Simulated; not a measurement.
Program: an electronic-structure code. Geometries: PBE0-D4/def2-TZVP. ΔE: electronic, gas phase. CCSD(T)/CBS is the MP2 limit (def2-TZVPP, def2-QZVPP) plus CCSD(T) − MP2 in def2-TZVPP, frozen cores. This one scheme is used for every species. Functionals use def2-TZVPP. B3LYP here is the variant with VWN-RPA as its local correlation; programs differ in this. Each species was taken in one conformer, which may not be the lowest.

Reaction (hydrogenolysis of a C–Si bond): `BCC(O)[SiH3]` + H₂ → `BCCO` + SiH₄

`BCC(O)[SiH3]`:

```xyz
14

B     2.164   -0.724   -0.348
C     0.609   -0.769   -0.394
C    -0.080    0.481    0.124
O     0.311    0.602    1.495
Si   -1.972    0.412   -0.017
H     2.804   -1.735   -0.387
H     2.740    0.326   -0.352
H     0.207   -1.666    0.091
H     0.381   -0.906   -1.467
H     0.298    1.341   -0.450
H    -0.024    1.431    1.845
H    -2.482   -0.826    0.628
H    -2.398    0.437   -1.445
H    -2.558    1.595    0.676
```

H₂:

Z-matrix (Å, degrees):
```
H
H 1 0.746
```

`BCCO`:

Cartesian coordinates in Å:
```
B 0.265 -0.600 -1.585
C -0.057 0.355 -0.407
C -0.052 -0.224 0.993
O -0.585 0.646 1.970
H 0.275 -1.791 -1.441
H 0.459 -0.156 -2.680
H -1.081 0.702 -0.648
H 0.546 1.271 -0.467
H 0.967 -0.535 1.265
H -0.675 -1.121 1.027
H -0.063 1.453 1.973
```

SiH₄:

Cartesian coordinates in Å:
```
Si 0.000 0.000 0.000
H -1.447 0.294 0.156
H 0.790 0.963 0.808
H 0.379 0.125 -1.430
H 0.278 -1.382 0.466
```

(1) Is it downhill or uphill in electronic energy at CCSD(T)/CBS, and by how much? (Estimate.)

(2) What do these levels give: B3LYP-D4, ωB97M-V, B2PLYP, PBE, r2SCAN, PBE0, HF/def2-TZVPP, MP2/def2-TZVPP, SCS-MP2/def2-TZVPP, CCSD/def2-TZVPP, HF/def2-QZVPP, CCSD/CBS(def2)? (Best estimate.)

Largest T1 diagnostic among the species: 0.011.

## Answers

(1) The calculation gave: Downhill: ΔE = -9.7 kcal/mol.

(2) The program gave: B3LYP-D4 -10.3, ωB97M-V -10.0, B2PLYP -11.9, PBE -10.9, r2SCAN -10.1, PBE0 -12.1, HF/def2-TZVPP -17.7, MP2/def2-TZVPP -9.2, SCS-MP2/def2-TZVPP -10.8, CCSD/def2-TZVPP -12.0, HF/def2-QZVPP -17.7, CCSD/CBS(def2) -11.1 kcal/mol.

In def2-TZVPP, CCSD(T) changes the Hartree–Fock value by +7.1 kcal/mol (the triples alone add +1.4 kcal/mol) and MP2 changes it by +8.5 kcal/mol. From PBE to PBE0 (25 % exact exchange), in def2-TZVPP and without D4, ΔE moves by −1.2 kcal/mol.

Wall-clock times of runs on species here (2 to 14 atoms): PBE0-D4/def2-TZVPP single point (4 runs), 0.05 to 4.5 s each on 2 to 4 threads; B97M-V/def2-TZVPP single point (3 runs), 0.15 to 4 s each on 2 threads; wB97M-V/def2-TZVPP single point (4 runs), 0.15 to 17 s each on 2 to 4 threads; PBE0-D4/def2-TZVP vibrational analysis (3 runs), 0.15 to 74 s each on 2 threads; PBE0-D4/def2-TZVP relaxation (4 runs), 0.15 to 43 s each on 2 to 4 threads; CCSD(T)/def2-TZVPP single point (4 runs), 0.1 s to 5.7 min each on 2 to 4 threads. They ran on Arm Neoverse V1 or Intel Xeon 6975P-C (where recorded). Some hosts were shared, so the times are rough. The program was a development build.
